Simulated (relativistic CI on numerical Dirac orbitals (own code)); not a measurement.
## Og CXI: sensitivity of the levels to the model

Base calculation: Dirac-Coulomb-Breit CI, KLI orbitals optimised for each configuration, QED by a radiative potential, unscaled Slater integrals.

CI space (outside the closed core 1s2): 2s²2p⁴, 2s2p⁵, 2p⁶, 2s²2p³3s, 2s²2p³3p, 2s²2p³3d, 2p⁵3s, 2s2p⁴3s, 2s²2p³4s, 2p⁵3p, 2s²2p²3s², 2s²2p³4p, 2p⁵3d, 2s²2p³4d, 2s2p⁴3p, 2s²2p³4f, 2s²2p²3s3p, 2s2p⁴3d, 2s²2p³5s, 2s²2p²3s3d, 2s²2p³5p, 2s²2p²3p², 2s²2p³5d, 2s²2p³5f, 2s²2p³5g, 2s²2p²3p3d, 2s²2p²3d², 2s2p³3s², 2s2p⁴4s, 2s2p³3s3p, 2s2p⁴4p, 2s2p⁴4d, 2s2p³3s3d, 2s2p⁴4f, 2s2p³3p², 2s2p³3p3d. Levels of other configurations are missing.

Variants: (1) one mean potential for all configurations. Shifts of the energy above 2s²2p⁴ ³P2, in eV, for the lowest level and the first level of each name with at least 55 % of one term (blank where a level changes its place among those of its configuration and J or its character, or is not in the variant):

```csv
Level,Base,Δ(1)
2s²2p⁴ ³P2,0.0,0.0
2s²2p⁴ ¹S0,130.4,0.0
2s²2p⁴ ³P1,15116.3,+0.1
2s²2p⁴ ¹D2,15121.6,+0.2
2s2p⁵ ³P°2,15775.4,+0.2
2s2p⁵ ¹P°1,15958.1,+0.2
2s²2p³3p ³P0,24906.8,-5.2
2s²2p³3d ³P°0,25039.8,-7.6
2s²2p⁴ ³P0,30433.0,+0.3
2s2p⁵ ³P°0,30982.4,+0.3
2s2p⁵ ³P°1,31017.1,+0.3
2p⁶ ¹S0,31836.3,+0.8
2s²2p³4p ³P0,33701.8,-11.5
2s²2p³4d ³P°0,33755.1,-12.4
```

At this charge energies of transitions that change n are usually good to better than 1 %, and those within a shell (Δn = 0) to a few per cent.

Ionisation energy from the two ground configurations alone: base 44845.6 eV.

LS names give the leading component of a level, which can be under half, so a name can repeat, a term be missing and a line seem to break the LS rules.

Of two timed runs behind this, the shorter needed 4.6 s of wall time and the longer 5.4 s, on one thread (processor not recorded).
